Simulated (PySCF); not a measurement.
Field gradients from PBE0/pcSseg-1 densities (PySCF, non-relativistic) at GFN2-xTB geometries, isolated species, one conformer each; χzz is the principal value of largest magnitude, with Q(14N) = 0.02044 b, Q(17O) = −0.0256 b, Q(35Cl) = −0.0817 b. Where η is near 1, a small change in the tensor can flip the sign of χzz. GFN2-xTB bond lengths can be off by several hundredths of an ångström, more for odd bonds, and the gradients follow them. With a basis this small, the couplings can be 20 % off.

Task: Rank these 14N sites by the size of the quadrupole coupling, smallest first.
A. N6 (amide nitrogen) in `[CH2:1]=[C:2]([CH2:3][C:4]#[N:5])[NH:6][CH:7]=[O:8]`
B. The nitrogen bridging silicon atoms of `CC#C[Si@@]1(O)CC[SiH2]N1`
C. The cyano nitrogen of `N#C[SiH2]O[SiH2]CC1CC1`
D. N7 (ring nitrogen) in `[cH:1]1[cH:2][n+:3]([CH:4]2[CH2:5][CH2:6]2)[n:7][n:8]1[CH:9]1[CH2:10][CH2:11]1`
E. N9 (nitrile nitrogen) in `[CH3:1][c:2]1[cH:3][p:4][cH:5][n:6][c:7]1[C:8]#[N:9]`
F. N2 (pyrrole-type nitrogen) in `[CH3:1][n:2]1[cH:3][cH:4][c:5]([CH:6]=[O:7])[n:8]1`

Result: F (3.020 MHz), B (3.217 MHz), A (4.057 MHz), D (4.399 MHz), E (4.796 MHz), C (5.583 MHz).

Task: Rank these 17O sites by the size of the quadrupole coupling, smallest first.
A. The aldehyde oxygen of `Cn1ccc(C=O)n1`
B. The carbonyl oxygen of `NCC#C/C=N\C=O`
C. The carbonyl oxygen of `C=CCC(C)(C)C(=O)Cl`
D. The carbonyl oxygen of `CC[C@@]1(C)C[C@H]1C(=O)Cl`
E. The siloxane oxygen of `N#C[SiH2]O[SiH2]CC1CC1`

Result: E (6.857 MHz), D (9.101 MHz), C (9.858 MHz), B (11.06 MHz), A (12.20 MHz).

Task: These 35Cl couplings (χzz in MHz, η) are listed in rising order: (-79.60, 0.04); (-75.05, 0.01); (-61.61, 0.30). Assign them to: the chlorine bonded to C of `CC[C@@]1(C)C[C@H]1C(=O)Cl`; the alkyl chlorine of `C=COC[C@H](Cl)C(=C)C`; the alkyl chlorine of `N#C[C@H](C#CCF)CCl`.

Result: -79.60 MHz, η 0.04: the alkyl chlorine of `N#C[C@H](C#CCF)CCl`; -75.05 MHz, η 0.01: the alkyl chlorine of `C=COC[C@H](Cl)C(=C)C`; -61.61 MHz, η 0.30: the chlorine bonded to C of `CC[C@@]1(C)C[C@H]1C(=O)Cl`.

All sites together:

```tsv
nucleus	site	Vzz (au)	η	χzz (MHz)
14N	N6 (amide nitrogen) in [CH2:1]=[C:2]([CH2:3][C:4]#[N:5])[NH:6][CH:7]=[O:8]	-0.845	0.11	-4.057
14N	N7 (ring nitrogen) in [cH:1]1[cH:2][n+:3]([CH:4]2[CH2:5][CH2:6]2)[n:7][n:8]1[CH:9]1[CH2:10][CH2:11]1	0.916	0.94	4.399
14N	the cyano nitrogen of N#C[SiH2]O[SiH2]CC1CC1	-1.162	0.05	-5.583
14N	N2 (pyrrole-type nitrogen) in [CH3:1][n:2]1[cH:3][cH:4][c:5]([CH:6]=[O:7])[n:8]1	-0.629	0.43	-3.020
14N	the nitrogen bridging silicon atoms of CC#C[Si@@]1(O)CC[SiH2]N1	-0.670	0.49	-3.217
14N	N9 (nitrile nitrogen) in [CH3:1][c:2]1[cH:3][p:4][cH:5][n:6][c:7]1[C:8]#[N:9]	-0.999	0.01	-4.796
17O	the siloxane oxygen of N#C[SiH2]O[SiH2]CC1CC1	1.140	0.11	-6.857
17O	the aldehyde oxygen of Cn1ccc(C=O)n1	-2.028	0.48	12.20
17O	the carbonyl oxygen of C=CCC(C)(C)C(=O)Cl	-1.639	0.52	9.858
17O	the carbonyl oxygen of CC[C@@]1(C)C[C@H]1C(=O)Cl	-1.513	0.32	9.101
17O	the carbonyl oxygen of NCC#C/C=N\C=O	-1.839	0.26	11.06
35Cl	the chlorine bonded to C of CC[C@@]1(C)C[C@H]1C(=O)Cl	3.209	0.30	-61.61
35Cl	the alkyl chlorine of C=COC[C@H](Cl)C(=C)C	3.910	0.01	-75.05
35Cl	the alkyl chlorine of N#C[C@H](C#CCF)CCl	4.147	0.04	-79.60
```

Time and hardware: 11 timed runs behind this (PBE0/pcSseg-1 NMR shielding; inputs of 14 to 23 atoms) needed 15 s to 2.9 min of wall time each (median 37 s), on one thread of various AMD EPYC, Arm Neoverse and Intel Xeon processors (where recorded). Some hosts were shared with other jobs.
